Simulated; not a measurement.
Species: C3H5, charge 1, singlet. This is the allyl cation, whose ground state is a closed-shell singlet. C3H5+ (parent SMILES [CH2]C=C, singlet).
B3LYP-D3(BJ)/def2-TZVP minimum from the program:
```
C
C 1 1.3770
C 1 1.3770 2 118.57
H 1 1.0830 2 120.72 3 -180.00
H 3 1.0852 1 121.63 4 0.00
H 2 1.0852 1 121.63 4 0.00
H 2 1.0856 6 117.28 1 -180.00
H 3 1.0856 5 117.28 1 180.00
```
Charge +1, spin multiplicity 1.

Total energies in aug-cc-pVDZ, 16 correlated electrons, 3 frozen orbitals. Radicals and triplets start from unrestricted determinants; spin-orbit coupling is neglected. Cores are frozen in correlated methods. No relativity. The restricted determinant of C3H5+ (parent SMILES [CH2]C=C, singlet) is unstable towards broken spin symmetry in at least one set run. The energies rest on the restricted determinant.

```
method    program  energy (Eh)  minus CCSDT(Q) (mEh)
--------  -------  -----------  --------------------
HF        unnamed   -116.20591                437.63
MP2       unnamed   -116.58657                 56.97
CCSD      unnamed   -116.62440                 19.15
CCSD(T)   unnamed   -116.64132                  2.22
CCSDT(Q)  unnamed   -116.64354                  0.00
```

Rough core times of the program's runs on a shared machine: CCSD(T) under 20 s, CCSDT(Q) 10 min.
